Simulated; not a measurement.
Species: Ac. Configuration: [Rn] 6d1 7s2. All-electron calculation, scalar-relativistic Kohn-Sham, PBEsol, spin-polarised, spherical densities, finite nucleus; open shells are filled with parallel spins first (spin-orbit coupling, left out, can overturn this in heavy ions); Fermi nuclear charge, rms radius 5.6697 fm. Program: a radial shooting solver on a logarithmic mesh with Libxc functionals.

Normalised radial functions P(r) = r R(r), r in bohr:

```
   r/bohr * 6s up, o 6s down, + 7s up (the largest magnitude, 0.958, reaches the edge; | marks zero, & curves that meet)
 0.003305                             |+ &
 0.003879                             |+ &
 0.004552                             |+ &
 0.005342                             |+ &
 0.006268                             |+ &
 0.007356                             |+ &
 0.008633                             |+ &
  0.01013                             |+&
  0.01198                             |+&
  0.01406                             +&
   0.0165                             &
  0.01937                            &+
  0.02273                          & +|
  0.02667                         &  +|
   0.0313                        &  + |
  0.03673                        &  + |
   0.0431                        &  + |
  0.05058                         &  +|
  0.05936                           &+|
  0.06965                             +&
  0.08174                             |+  &
  0.09669                             | +   &
   0.1135                             | +    &
   0.1332                             | +   &
   0.1563                             |+ &
   0.1834                           &+|
   0.2152                      &    + |
   0.2525                   &      +  |
   0.2963                    &     +  |
   0.3478                         &  +|
   0.4081                             |+  &
   0.4789                             |   +      &
    0.562                             |    +         &
   0.6595                             |   +        &
   0.7802                             |+   &
   0.9156                      &   +  |
    1.074            &          +     |
    1.261    &                +       |
     1.48  &                   +      |
    1.736     &                    +  |
    2.038          &                  | +
    2.391                &            |       +
    2.806                      &      |           +
    3.293                         &   |              +
    3.864                            &|               +
    4.535                            *o             +
    5.364                             &           +
    6.295                             &       +
    7.387                             &    +
    8.669                             &  +
    10.17                             &+
    11.94                             &+
    14.01                             &
```

6s up: eigenvalue -40.629 eV, 5 radial nodes at r = 0.0163, 0.0667, 0.171, 0.379, 0.836 bohr, <r> = 1.60 bohr, 90 % of the charge inside 2.28 bohr. 6s down: eigenvalue -40.488 eV, 5 radial nodes at r = 0.0163, 0.0667, 0.171, 0.379, 0.835 bohr, <r> = 1.60 bohr, 90 % of the charge inside 2.27 bohr. 7s up: eigenvalue -4.143 eV, 6 radial nodes at r = 0.0163, 0.0666, 0.171, 0.377, 0.813, 1.90 bohr, <r> = 4.28 bohr, 90 % of the charge inside 6.22 bohr.

Cost: the calculation behind this took 0.37 s of wall time on one thread (processor not recorded).
